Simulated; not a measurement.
Reactions of C₂H₅AlO (`C=[C](O)[AlH2]`).

Isolated molecules relaxed with PBE0-D4/def2-TZVP; ΔE leaves out vibrations. CCSD(T)/CBS is the MP2 limit (def2-TZVPP, def2-QZVPP) plus CCSD(T) − MP2 in def2-TZVPP, frozen cores. This one scheme is used for every species, atoms too. Functionals use def2-TZVPP. No spin–orbit coupling; open shells (•) take unrestricted orbitals. Spin–orbit coupling would lower the free atoms: a little for Al, C, O. Each species was taken in one conformer, which may not be the lowest.

```json
{"reaction": "`C=[C](O)[AlH2]` → `O/C=[CH]\\[AlH2]`", "r2SCAN-D4 (kJ/mol)": "-32"}
{"reaction": "`C=[C](O)[AlH2]` + CH₃OH → `C=C(O)CO` + `[AlH3]`", "r2SCAN-D4 (kJ/mol)": "11"}
{"reaction": "`C=[C](O)[AlH2]` + NH₃ → `C=[C](N)[AlH2]` + H₂O", "r2SCAN-D4 (kJ/mol)": "-18"}
{"reaction": "`C=[C](O)[AlH2]` → `C[CH]1[O][AlH]1`", "r2SCAN-D4 (kJ/mol)": "-43"}
{"reaction": "`C=[C](O)[AlH2]` + H₂S → `C=[C]([AlH2])S` + H₂O", "r2SCAN-D4 (kJ/mol)": "-30"}
{"reaction": "`C=[C](O)[AlH2]` + HCl → `C=C(O)Cl` + `[AlH3]`", "r2SCAN-D4 (kJ/mol)": "59"}
{"reaction": "`C=[C](O)[AlH2]` → Al• + 2 C• + 5 H• + O•", "r2SCAN-D4 (kJ/mol)": "3226"}
```

Problem. Give the CCSD(T)/CBS values in the same order. (Best estimate.)

Solution. The program gave: -25, 13, -20, -37, -40, 66, 3216 kJ/mol.

Largest T1 diagnostic: 0.018, for Al•.

Wall times of runs on species here (2 to 11 atoms): PBE0-D4/def2-TZVPP single point (13 runs), 0.2 to 3.4 s each on 2 to 4 threads; PBE0-D4/def2-TZVP vibrational analysis (12 runs), 0.8 s to 2.6 min each on 2 threads. They ran on various AMD EPYC, Arm Neoverse and Intel Xeon processors (where recorded). Some hosts were shared, so the times are rough. The program was a development build.
